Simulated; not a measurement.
All-electron atom: Ti2+ in [Ne] 3s1 3p6 3d2 4d1 (not the ground configuration). All-electron calculation, Dirac Kohn-Sham, HCTH/407, spin-unpolarised, spherical densities, point nucleus; open shells fill j = l - 1/2 first. Program: a radial shooting solver on a logarithmic mesh with Libxc functionals.

Unscreened Slater integrals over Kohn-Sham orbitals (cm^-1). Large and small components are both included. Empty in this configuration: 3d5/2.

integral          value
F0(4d3/2,4d3/2)   45121
F2(4d3/2,4d3/2)   23610
F0(4d3/2,3d3/2)   60025
F2(4d3/2,3d3/2)   11655
G0(4d3/2,3d3/2)  4680.7
G2(4d3/2,3d3/2)  4865.1
F0(4d3/2,3p3/2)   60966
F2(4d3/2,3p3/2)   10185
G1(4d3/2,3p3/2)  5075.0
G3(4d3/2,3p3/2)  3761.7
F0(4d3/2,3p1/2)   61012
G1(4d3/2,3p1/2)  5152.8
F0(4d3/2,3d5/2)   60012
F2(4d3/2,3d5/2)   11670
G2(4d3/2,3d5/2)  4861.8
G4(4d3/2,3d5/2)  3561.8
F0(3d3/2,3d3/2)  162030
F2(3d3/2,3d3/2)   76723
F0(3d3/2,3p3/2)  173770
F2(3d3/2,3p3/2)   83655
G1(3d3/2,3p3/2)  104030
G3(3d3/2,3p3/2)   63339
F0(3d3/2,3p1/2)  174300
G1(3d3/2,3p1/2)  104400
F0(3d3/2,3d5/2)  161870
F2(3d3/2,3d5/2)   76658
G2(3d3/2,3d5/2)   76622
G4(3d3/2,3d5/2)   48046
F0(3p3/2,3p3/2)  188620
F2(3p3/2,3p3/2)   95264
F0(3p3/2,3p1/2)  189250
G2(3p3/2,3p1/2)   95530
F0(3p3/2,3d5/2)  173580
F2(3p3/2,3d5/2)   83571
G1(3p3/2,3d5/2)  103960
G3(3p3/2,3d5/2)   63290
F0(3p1/2,3p1/2)  189900
F0(3p1/2,3d5/2)  174110
G3(3p1/2,3d5/2)   63433
F0(3d5/2,3d5/2)  161710
F2(3d5/2,3d5/2)   76593
F4(3d5/2,3d5/2)   48029

The run behind this needed 0.14 s on one thread (processor not recorded).
